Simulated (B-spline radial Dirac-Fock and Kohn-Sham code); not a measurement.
6d3/2 photoionisation of Bh⁺ near threshold

System: the Bh⁺ ion in the configuration [Rn] 5f14 6d4 7s2 (predicted ground configuration). The computed 6d3/2 threshold is 17.51 eV; without correlation, outer thresholds are uncertain by 1 to 2 eV. With an open shell the threshold is an average over the terms of the final ion.

Input file task.json (cfg lists n, l and occupation; rrms is the nuclear radius in fm):

```json
{"items": [{
  "Z": 107,
  "q": 1,
  "cfg": [[1, 0, 2], [2, 0, 2], [2, 1, 6], [3, 0, 2], [3, 1, 6], [3, 2, 10], [4, 0, 2], [4, 1, 6], [4, 2, 10], [4, 3, 14], [5, 0, 2], [5, 1, 6], [5, 2, 10], [5, 3, 14], [6, 0, 2], [6, 1, 6], [6, 2, 4], [7, 0, 2]],
  "A": 270,
  "rrms": 5.9733,
  "do": ["binding", "quiet", "photo", "scan"],
  "hv": [33.0, 40.0, 80, 237.0, 400, 1486.9, 5414.7, 6000, 9251.7, 15400.0, 15600.0, 22500.0, 58900.0, 80000, 102000.0, 200000]
}]}
```

Launch: `python xray_run.py task.json out`

The computed values come from a B-spline atomic structure program: Dirac-Hartree-Slater photoionisation with all multipoles and Dirac-Fock thresholds. Interchannel coupling and autoionising resonances are not included, so magnitudes near threshold are approximate.

**Question.** How do σ and β run from threshold to 400 eV kinetic energy?

**Answer.** The cross section shows no minimum in this range. Its largest value, 11.0 Mb, lies 5 eV above threshold. β ranges from -0.76 (at 400.0 eV) to 1.86.

```
kinetic energy (eV)   σ (Mb)      β
                1.5     10.2   0.44
                2.3     10.6   0.37
                3.7     11.0   0.32
                5.7     10.9   0.31
                9.0     9.64   0.36
               14.0     6.94   0.47
               21.9     3.85   0.62
               34.2     1.69   0.83
               53.5    0.615   1.12
               83.7    0.187   1.52
              130.9   0.0491   1.86
              204.6   0.0115   1.12
              319.9  0.00566  -0.69
```
